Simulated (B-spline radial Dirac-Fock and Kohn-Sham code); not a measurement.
**Ra 5s: cross section and angular parameters**

System: atomic radium, [Rn] 7s2; threshold 254.0 eV (tabulated edge). Model: Dirac-Hartree-Slater photoionisation with a Latter tail; cross sections with all multipoles, angular parameters from the dipole term and its interference with E2. Program: a radial atomic solver.

The run's input, task.json:

```json
{"items": [{
  "Z": 88,
  "q": 0,
  "cfg": [[1, 0, 2], [2, 0, 2], [2, 1, 6], [3, 0, 2], [3, 1, 6], [3, 2, 10], [4, 0, 2], [4, 1, 6], [4, 2, 10], [4, 3, 14], [5, 0, 2], [5, 1, 6], [5, 2, 10], [6, 0, 2], [6, 1, 6], [7, 0, 2]],
  "A": 226,
  "rrms": 5.7211,
  "do": "xps",
  "hv": [77.1, 79.5, 80.9, 101.0, 150, 266.0, 268.0, 300, 313.0, 370.0, 400, 538.0, 543.0, 601.0, 1250.0, 1253.6, 1486.9, 1520.0, 1970.0, 2350.0, 3450.0, 6000, 6890.0, 7410.0, 7840.0, 9251.7, 10700.0, 11600.0, 12600.0, 15000],
  "edges": {"K": 103922.0, "L1": 19237.0, "L2": 18484.0, "L3": 15444.0, "M1": 4822.0, "M2": 4490.0, "M3": 3792.0, "M4": 3248.0, "M5": 3105.0, "N1": 1208.0, "N2": 1058.0, "N3": 879.0, "N4": 636.0, "N5": 603.0, "N6": 299.0, "N7": 299.0, "O1": 254.0, "O2": 200.0, "O3": 153.0, "O4": 68.0, "O5": 68.0}
}]}
```

Launch: `python xray2_run.py task.json out`

```
hν (eV)  σ (kb)      β       γ
    266    55.3  0.518  -0.060
    268    55.0  0.536  -0.056
    300    53.0  0.790   0.030
    313    51.8  0.877   0.072
    370    46.5  1.123   0.217
    400    43.9  1.209   0.272
    538    33.9  1.444   0.437
    543    33.6  1.450   0.441
    601    30.3  1.504   0.483
   1250    11.7  1.712   0.604
 1253.6    11.7  1.712   0.604
 1486.9    9.13  1.742   0.598
   1520    8.84  1.745   0.596
   1970    5.92  1.777   0.551
   2350    4.50  1.795   0.503
   3450    2.42  1.828   0.354
   6000   0.936  1.861   0.064
   6890       ?      ?       ?
   7410   0.641  1.870  -0.043
   7840   0.578  1.873  -0.069
 9251.7   0.425  1.879  -0.134
  10700   0.323  1.883  -0.173
  11600   0.277  1.885  -0.186
  12600   0.236  1.887  -0.192
  15000   0.168  1.891  -0.178
```

Problem. Give the values at 6890 eV.

Solution. σ = 0.731 kb, β = 1.867, γ = -0.008. For an s subshell δ is negligible.

Values without a named source are computed, but for edge energies of neutral atoms, which are taken from tables.
